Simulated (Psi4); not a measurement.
MP2, SCS-MP2 and SOS-MP2 from spin components

System: H$_{8}$NSi$_{2}$ (SMILES [SiH3][NH2+][SiH3]), charge +1, singlet, at a GFN2-xTB geometry. Level: MP2/def2-SVP (Psi4). Sums are taken with unrounded values, so a last digit can differ.

Psi4 was given this input:
```
memory 2 GB

molecule mol {
1 1
Si    1.546864    0.580875   -0.004907
N     0.165864   -0.703530   -0.132892
Si   -1.639875   -0.186358    0.079429
H     2.732681   -0.236007   -0.226828
H     1.190773    1.493107   -1.080710
H     1.356306    1.072833    1.350816
H     0.360715   -1.438155    0.546674
H     0.252817   -1.164212   -1.038245
H    -1.791948    0.774993   -1.001774
H    -1.626414    0.354719    1.429753
H    -2.333820   -1.455807   -0.092745
}

set {
  basis def2-svp
  reference rhf
}

energy('mp2')
print_variables()
```

It gave an SCF energy of -636.549821 Eh, a same-spin correlation energy of -0.075567 Eh and an opposite-spin one of -0.323405 Eh.

### Question
Work out the MP2, SCS-MP2 (6/5 and 1/3) and SOS-MP2 (1.3 and 0) correlation and total energies.

### Answer
MP2: -0.323405 + (-0.075567) = -0.398971 Eh, total -636.948792 Eh, as the program printed. SCS-MP2: 1.2 × (-0.323405) + (-0.075567)/3 = -0.413275 Eh, total -636.963095 Eh. SOS-MP2: 1.3 × (-0.323405) = -0.420426 Eh, total -636.970247 Eh. Opposite spins carry 81 % of the MP2 correlation; same-spin pairs are already kept apart by exchange.
